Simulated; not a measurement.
Reactions of Cl2FH3O2Si2, SMILES `O[SiH](O)[Si](F)(Cl)Cl`.

Computed with an electronic-structure code on PBE0-D4/def2-TZVP structures; ΔE is electronic, products minus reactants. CCSD(T)/CBS adds triple-zeta CCSD(T) − MP2 to the extrapolated MP2 energy (def2 sets, frozen cores). This one scheme is used for every species. DFT in def2-TZVPP. Each species was taken in one conformer, which may not be the lowest.

```csv
reaction,B2PLYP (kcal/mol)
`O[SiH](O)[Si](F)(Cl)Cl` + NH₃ → `N[Si](F)(Cl)Cl` + `O[SiH2]O`,-22.2
`O[SiH](O)[Si](F)(Cl)Cl` + `C[SiH](F)S` → `C[SiH](F)S[SiH](O)O` + `F[SiH](Cl)Cl`,-23.6
`O[SiH](O)[Si](F)(Cl)Cl` + H₂S → `F[Si](S)(Cl)Cl` + `O[SiH2]O`,-18.1
`O[SiH](O)[Si](F)(Cl)Cl` + `O[Si](O)(F)F` → `O[SiH](O)O[Si](O)(F)F` + `F[SiH](Cl)Cl`,-39.7
`O[SiH](O)[Si](F)(Cl)Cl` + `[SiH3]S` → `O[SiH](O)S[SiH3]` + `F[SiH](Cl)Cl`,-22.0
`O[SiH](O)[Si](F)(Cl)Cl` + `O[SiH](O)S` → `O[SiH](O)S[SiH](O)O` + `F[SiH](Cl)Cl`,-24.3
`O[SiH](O)[Si](F)(Cl)Cl` + `C[SiH](O)O` → `C[SiH](O)O[SiH](O)O` + `F[SiH](Cl)Cl`,-39.4
`O[SiH](O)[Si](F)(Cl)Cl` + `N[SiH](F)F` → `O[SiH](O)N[SiH](F)F` + `F[SiH](Cl)Cl`,-23.9
```

(1) Give the CCSD(T)/CBS values in the same order. (Best estimate.)

Largest T1 diagnostic: 0.012, for `O[SiH](O)S[SiH](O)O`.

## Answers

(1) Computed: -21.3, -24.2, -17.9, -39.4, -22.7, -25.1, -39.2, -24.1 kcal/mol.

Wall times of runs on species here (3 to 15 atoms): PBE0-D4/def2-TZVPP single point (19 runs), 0.25 to 6 s each on 2 to 4 threads, plus one NVIDIA H100 GPU for 6 of the runs; PBE0-D4/def2-TZVP vibrational analysis (12 runs), 2.9 s to 2.9 min each on 2 to 4 threads. They ran on AMD EPYC 7R13 or Arm Neoverse V1 (where recorded). Some hosts and some GPUs were shared, and the program was a development build.
